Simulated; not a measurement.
`S[PH][GaH2]` + `CNC` → `C[N](C)[GaH2]` + `PS` at 500 K and 1 bar (cleavage of the Ga–P bond).

Calculated with an electronic-structure code (gas phase, PBE0-D4/def2-TZVP geometries, no zero-point term in ΔE). CCSD(T)/CBS adds triple-zeta CCSD(T) − MP2 to the extrapolated MP2 energy (def2 sets, frozen cores). This one scheme is used for every species. For Ga outer-core shells are correlated without core-valence functions, which leaves a few kJ/mol of doubt a bond. Scalar relativity is left out up to krypton. One conformer a species, not always the lowest. Close contacts that the SMILES don't draw, and that count in the energies: Ga···S 2.53 Å in `S[PH][GaH2]`.

```tsv
species	CCSD(T)/CBS energy (Eh)	H − E (kJ/mol)	S (J/(mol·K))
`S[PH][GaH2]`	-2665.06354	126.1	372.3
`CNC`	-135.00321	273.8	313.8
`C[N](C)[GaH2]`	-2059.55128	295.6	386.8
`PS`	-740.51379	96.2	298.4
```

H − E and S are ideal-gas, rigid-rotor, harmonic terms from PBE0-D4/def2-TZVP, for one conformer and one mirror image of each species. 1 Eh = 2625.50 kJ/mol, R = 8.31446 J/(mol·K).

Question: By hand: ΔE, ΔH, ΔS and ΔG.

Answer: ΔE = (-2059.55128) + (-740.51379) − (-2665.06354) − (-135.00321) = 0.00168 Eh = 4.4 kJ/mol. Δ(H − E) = 295.6 + 96.2 − 126.1 − 273.8 = -8.1, so ΔH = -3.7 kJ/mol. ΔS = 386.8 + 298.4 − 372.3 − 313.8 = -0.9 J/(mol·K). ΔG = -3.7 − 500 × (-0.9)/1000 = -3.2 kJ/mol.

Question: By hand: the equilibrium constant, and the temperature at which ΔG would vanish if ΔH and ΔS stayed fixed.

Answer: log₁₀ K = −ΔG/(RT ln 10) = 0.3. ΔG = 0 at ΔH/ΔS = 4111 K, far beyond where these terms or the molecules hold.

The number of gas molecules stays the same, so ΔS is small and ΔH decides. The sign of ΔG lies within the doubt. A doubt of 5 kJ/mol in ΔE shifts log₁₀ K by 0.5 here. Other conformers and mirror images would add mixing entropy, several J/(mol·K) or more a flexible species. These are equilibria of isolated gas molecules and say nothing of rates. Largest T1 diagnostic: 0.015 (customary marks: 0.02 for closed shells, 0.045 for open ones).

Wall times of runs on species here (5 to 12 atoms): PBE0-D4/def2-TZVP relaxation (4 runs), 6 to 25 s each; PBE0-D4/def2-TZVP vibrational analysis (4 runs), 20 s to 2.8 min each. They ran on 2 to 4 threads of AMD EPYC 9R45 or Arm Neoverse V1 (where recorded). Some hosts were shared with other jobs. The program was a development build.
